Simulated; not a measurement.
A set of 12 reactions (substitution), with CCSD(T)/CBS values in kJ/mol:

```csv
reaction,ΔE
`C#CN(C)CN` + `ClB(Cl)[SeH]` → `C[Se]B(Cl)Cl` + `C#CNCN`,-20.8
`C[N](C)[GeH3]` + `O[SiH](F)S[SiH2]Cl` → `CO[SiH](F)S[SiH2]Cl` + `C[NH][GeH3]`,30.7
`CC1=CC(C(F)(F)F)=[O+][Ti-]([F])([F])([F])[O]1` + `[OH][Ti]([OH])([F])[F]` → `CC1=CC(C(F)(F)F)=[O+][Ti-]([OH])([F])([F])[O]1` + `[OH][Ti]([F])([F])[F]`,-0.4
`N=C(F)[SiH3]` + `C=N` → `C=NC(=N)F` + SiH₄,8.5
`CCC(C)CS` + `[F][In]([F])[SH]` → `C[S][In]([F])[F]` + `CC(C)CS`,14.3
`C[O][Ga]([CH3])[SH]` + `CC(=N)N` → `CNC(C)=N` + `C[O][GaH][SH]`,60.2
`O=CCCl` + `CC(N)O` → `CC(O)NC=O` + `CCl`,-54.8
`C#CN(C)CN` + CH₃OH → `COCN` + `C#CNC`,11.4
`COCN` + CH₃OH → `COCOC` + NH₃,-13.2
`OCO[SiH2]F` + H₂Se → `F[SiH2]OC[SeH]` + H₂O,-15.6
`Cl[SiH2]C1=CS1` + `O[SiH3]` → `[SiH3]OC1=CS1` + `[SiH3]Cl`,105.4
`C[CH](O)[GaH2]` + H₂S → `CC(O)S` + `[GaH3]`,22.0
```

Gas-phase electronic energies from the program, PBE0-D4/def2-TZVP geometries. CBS: MP2 limit from def2 TZ/QZ plus the TZ coupled-cluster correction, frozen cores. This one scheme is used for every species. DFT in def2-TZVPP. B3LYP here is the variant with VWN-RPA as its local correlation; programs differ in this. def2 core potentials past Kr. For Ga, Ge, In, Se, Ti outer-core shells are correlated without core-valence functions, which leaves a few kJ/mol of doubt a bond. Scalar relativity is left out up to krypton. Each species was taken in one conformer, which may not be the lowest. Close contacts that the SMILES don't draw, and that count in the energies: Ga···O 2.32 Å in `C[CH](O)[GaH2]`.

(1) Give the mean, mean absolute and largest difference (level minus CCSD(T)/CBS, kJ/mol) for: r2SCAN-D4, ωB97X-V, ωB97M-V, PBE, PBE0, B3LYP, HF/def2-TZVPP, MP2/def2-TZVPP, CCSD(T)/def2-TZVPP, HF/def2-QZVPP, MP2/def2-QZVPP, HF/CBS(def2), MP2/CBS(def2), CCSD/CBS(def2). (Estimate.)

The largest T1 diagnostic in the set is 0.023, for `[OH][Ti]([F])([F])[F]` (customary mark 0.02).

CCSD(T)/CBS is a level of theory with its own doubt, and the functionals carry their triple-zeta basis error, so these figures describe this set and don't rank the functionals.

Results:

(1) The calculation gave: 
```csv
level,mean,mean absolute,largest
r2SCAN-D4,-3.8,5.4,-14.0
ωB97X-V,-3.5,6.5,-16.5
ωB97M-V,-2.2,4.4,-10.6
PBE,-4.3,6.4,-18.8
PBE0,-3.9,6.5,-15.4
B3LYP,-4.2,7.3,14.8
HF/def2-TZVPP,-4.6,10.7,29.2
MP2/def2-TZVPP,-0.1,2.6,4.8
CCSD(T)/def2-TZVPP,-0.5,2.6,6.6
HF/def2-QZVPP,-4.8,10.8,28.7
MP2/def2-QZVPP,0.1,2.7,-5.9
HF/CBS(def2),-4.8,10.8,28.6
MP2/CBS(def2),0.4,3.2,-8.6
CCSD/CBS(def2),0.2,1.1,3.2
```

Wall-clock times of runs on species here (3 to 19 atoms): PBE0-D4/def2-TZVPP single point (45 runs), 0.2 to 18 s each on 2 to 11 threads, plus one NVIDIA H100 GPU for 7 of the runs; B97M-V/def2-TZVPP single point (35 runs), 0.55 to 16 s each on 2 to 11 threads, plus one NVIDIA H100 GPU for 4 of the runs; CCSD(T)/def2-QZVPP single point (12 runs), 1.4 s to 5.4 min each on 2 threads, plus one NVIDIA H100 GPU for 2 of the runs; PBE0-D4/def2-TZVP vibrational analysis (32 runs), 0.8 s to 3.8 min each on 2 to 4 threads, plus one NVIDIA H100 GPU for 3 of the runs. They ran on various AMD EPYC, Arm Neoverse and Intel Xeon processors (where recorded). Some hosts and some GPUs were shared with other jobs. The program was a development build.
